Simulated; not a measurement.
A set of 12 reactions (hydrogenolysis), with CCSD(T)/CBS values in kJ/mol:

```json
{"reaction": "`CC(=N)C[SiH3]` + H₂ → `CC=N` + `C[SiH3]`", "ΔE": "-40.4"}
{"reaction": "`FC(F)CBr` + H₂ → `CC(F)F` + HBr", "ΔE": "-85.8"}
{"reaction": "`N[CH]([SiH3])[SbH2]` + H₂ → `[SbH3]` + `NC[SiH3]`", "ΔE": "-38.4"}
{"reaction": "`[AlH2][SiH2][SiH3]` + H₂ → `[AlH2][SiH3]` + SiH₄", "ΔE": "-7.9"}
{"reaction": "`C=NC#CC` + H₂ → `C#CC` + `C=N`", "ΔE": "-69.7"}
{"reaction": "`BC(C)Cl` + H₂ → `BCCl` + CH₄", "ΔE": "-45.9"}
{"reaction": "`BBCl` + H₂ → `BB` + HCl", "ΔE": "70.8"}
{"reaction": "`FCC(F)OC(F)F` + H₂ → `FCCF` + `OC(F)F`", "ΔE": "-73.2"}
{"reaction": "`[OH][GeH2][SiH3]` + H₂ → `[SiH3][GeH3]` + H₂O", "ΔE": "-9.2"}
{"reaction": "`C=CCCO` + H₂ → `C=CCC` + H₂O", "ΔE": "-107.3"}
{"reaction": "`C[SiH](Cl)I` + H₂ → `C[SiH2]Cl` + HI", "ΔE": "73.7"}
{"reaction": "`[CH3][GeH]([F])[SH]` + H₂ → `[CH3][GeH2][F]` + H₂S", "ΔE": "38.8"}
```

Calculated with an electronic-structure code (gas phase, PBE0-D4/def2-TZVP geometries, no zero-point term in ΔE). CCSD(T)/CBS adds triple-zeta CCSD(T) − MP2 to the extrapolated MP2 energy (def2 sets, frozen cores). This one scheme is used for every species. Functionals use def2-TZVPP. B3LYP here is the variant with VWN-RPA as its local correlation; programs differ in this. def2 core potentials past Kr. For Br, Ge, I, Sb outer-core shells are correlated without core-valence functions, which leaves a few kJ/mol of doubt a bond. Scalar relativity is left out up to krypton. Each species was taken in one conformer, which may not be the lowest. Close contacts that the SMILES don't draw, and that count in the energies: Cl···B 2.13 Å in `BC(C)Cl`.

Problem. Give the mean, mean absolute and largest difference (level minus CCSD(T)/CBS, kJ/mol) for: r2SCAN-D4, PBE0-D4, B3LYP-D4, B2PLYP, r2SCAN, PBE0, B3LYP, CCSD/def2-TZVPP, CCSD(T)/def2-TZVPP, HF/def2-QZVPP, SCS-MP2/def2-QZVPP, HF/CBS(def2), MP2/CBS(def2), CCSD/CBS(def2). (Estimate.)

Solution. The calculation gave: 
| level | mean | mean absolute | largest |
| --- | --- | --- | --- |
| r2SCAN-D4 | 4.7 | 6.0 | 24.2 |
| PBE0-D4 | 1.2 | 4.6 | 19.4 |
| B3LYP-D4 | -0.2 | 4.9 | 17.7 |
| B2PLYP | -4.9 | 7.0 | -15.7 |
| r2SCAN | 3.1 | 5.6 | 23.0 |
| PBE0 | -4.1 | 7.2 | -19.6 |
| B3LYP | -9.9 | 11.9 | -26.8 |
| CCSD/def2-TZVPP | -7.7 | 7.7 | -16.9 |
| CCSD(T)/def2-TZVPP | -1.8 | 3.2 | -11.4 |
| HF/def2-QZVPP | -24.6 | 24.6 | -49.2 |
| SCS-MP2/def2-QZVPP | -0.6 | 2.3 | -8.3 |
| HF/CBS(def2) | -24.6 | 24.6 | -49.1 |
| MP2/CBS(def2) | 6.4 | 7.0 | 16.4 |
| CCSD/CBS(def2) | -5.9 | 5.9 | -9.5 |

The largest T1 diagnostic in the set is 0.014, for `[SbH3]` (customary mark 0.02).

CCSD(T)/CBS is a level of theory with its own doubt, and the functionals carry their triple-zeta basis error, so these figures describe this set and don't rank the functionals.

Wall-clock times of runs on species here (2 to 14 atoms): PBE0-D4/def2-TZVPP single point (36 runs), 0.05 to 7.5 s each on 2 to 4 threads, plus one NVIDIA H100 GPU for one of the runs; r2SCAN-D4/def2-TZVPP single point (36 runs), 0.2 to 13 s each on 2 to 4 threads, plus one NVIDIA H100 GPU for one of the runs; MP2/def2-QZVPP single point (23 runs), 3.2 to 59 s each on 2 to 4 threads, plus one NVIDIA H100 GPU for one of the runs; PBE0-D4/def2-TZVP vibrational analysis (32 runs), 0.15 s to 6.1 min each on 2 to 4 threads. They ran on various AMD EPYC, Arm Neoverse and Intel Xeon processors (where recorded). Some hosts and some GPUs were shared, so the times are rough. The program was a development build.
